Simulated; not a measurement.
Input for the program:
Input:
```yaml
crystal:
  periodic: [false, false, false]
  atoms:
    - {symbol: C, position_ang: [-0.00000000, -0.00000000, -0.17147693]}
    - {symbol: H, position_ang: [0.00000000, 0.00000000, 1.02886157]}
basis:
  gaussian:
    orbitals: 6-311G__.json
hamiltonian:
  xc: blyp
total_charge: 1
```
The basis file holds 6-311G** in the JSON format of the Basis Set Exchange.

Question: What is the computed number of basis functions (BLYP/6-311G**)?

Answer: 24

Question: What total energy does BLYP/6-311G** give?

Answer: -38.076152 Ha
